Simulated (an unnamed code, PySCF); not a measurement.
Gas-phase reaction (SMILES): [CH3][Ge]([CH3])([CH3])[NH2] [[amino(dimethyl)germyl]methane] + F (HF) → [CH3][Ge]([CH3])([CH3])[F] [fluoro(trimethyl)germane] + N (NH3); hydrogen fluoride cleaves one Ge-N bond, a model of a ligand-exchange step.

Each molecule is optimised on its own at B3LYP-D3(BJ)/def2-TZVP (unnamed code), one conformer each, not searched for the lowest. Valence correlation only, unless marked. Spin-orbit coupling is left out. Frozen are the shells of the preceding noble gas and the d and f shells that filled before the atom's block. Non-relativistic. CBS(X,Y): correlation extrapolated as X^-3; Hartree-Fock from the larger set. Thermal terms are rigid-rotor harmonic-oscillator values from B3LYP-D3(BJ) frequencies (PySCF) at 298.15 K and 1 atm. 1 Eh = 627.5095 kcal/mol.

```tsv
species	E, CCSD(T)/CBS(cc-pVTZ,cc-pVQZ) (unnamed code) (Eh)	E, PBE/def2-TZVPD (unnamed code) (Eh)	H - E (Eh)	G - E (Eh)
[CH3][Ge]([CH3])([CH3])[NH2]	-2251.04065	-2252.23889	0.14561	0.10059
F (HF)	-100.39146	-100.39521	0.01259	-0.00713
[CH3][Ge]([CH3])([CH3])[F]	-2294.95877	-2296.15456	0.12154	0.07886
N (NH3)	-56.50369	-56.51037	0.03799	0.01614
```

Problem. Work out ΔE and ΔH, ΔG, ΔS and the equilibrium constant at 298.15 K at the first level, then ΔH at the second.

Solution. 
1. ΔE = [(-2294.95877) + (-56.50369)] - [(-2251.04065) + (-100.39146)] = -0.03035 Eh = -19.0 kcal/mol at CCSD(T)/CBS(cc-pVTZ,cc-pVQZ).
2. The terms H - E add up to 0.00133 Eh, so ΔH = (-0.03035 + (0.00133))×627.5095 = -18.2 kcal/mol.
3. The terms G - E add up to 0.00154 Eh, so ΔG = -18.1 kcal/mol, and ΔS = (0.00133 - (0.00154))×627509.5/298.15 = -0.4 cal/(mol K).
4. log10 K = -ΔG/(RT ln 10) = 13.3, with RT ln 10 = 1.3642 kcal/mol.
5. At PBE/def2-TZVPD the same steps give ΔE = -19.3 and ΔH = -18.5 kcal/mol, a shift of -0.3 from the first level.
6. These values are not checked against measurement here, since the tables used lack a sound gas-phase enthalpy of formation for at least one species.
